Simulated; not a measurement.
The numbers below are computed, except where a source is named.
All-electron atom: U in [Rn] 5f3 7s2 7d1 (not the ground configuration). Level of theory: Dirac Kohn-Sham, BLYP, spin-unpolarised, spherical densities, finite nucleus; open shells fill j = l - 1/2 first; Fermi nuclear charge, rms radius 5.8571 fm (a radial shooting solver on a logarithmic mesh with Libxc functionals).

Spin-orbit splittings of the eigenvalues, e(l+1/2) - e(l-1/2), with zeta = 2 splitting/(2l+1) and mean radii in bohr:

| shell | occ. | splitting (eV) | zeta (eV) | <r> j=l-1/2 | <r> j=l+1/2 |
|---|---|---|---|---|---|
| 2p | 6 | 3828 | 2552 | 0.04576 | 0.05599 |
| 3p | 6 | 881.8 | 587.9 | 0.1382 | 0.1566 |
| 3d | 10 | 179.0 | 71.60 | 0.1351 | 0.1405 |
| 4p | 6 | 229.9 | 153.3 | 0.3183 | 0.3549 |
| 4d | 10 | 42.29 | 16.92 | 0.3517 | 0.3626 |
| 4f | 14 | 11.02 | 3.147 | 0.3521 | 0.3575 |
| 5p | 6 | 54.39 | 36.26 | 0.6949 | 0.7742 |
| 5d | 10 | 8.055 | 3.222 | 0.8687 | 0.8970 |
| 5f | 3 | 0.8379 | 0.2394 | 1.454 | 1.500 |
| 6p | 6 | 8.943 | 5.962 | 1.647 | 1.882 |
| 7d | 1 | 0.02926 | 0.01170 | 11.36 | 11.71 |

The calculation behind this needed 0.2 s of wall time on one thread (processor not recorded).
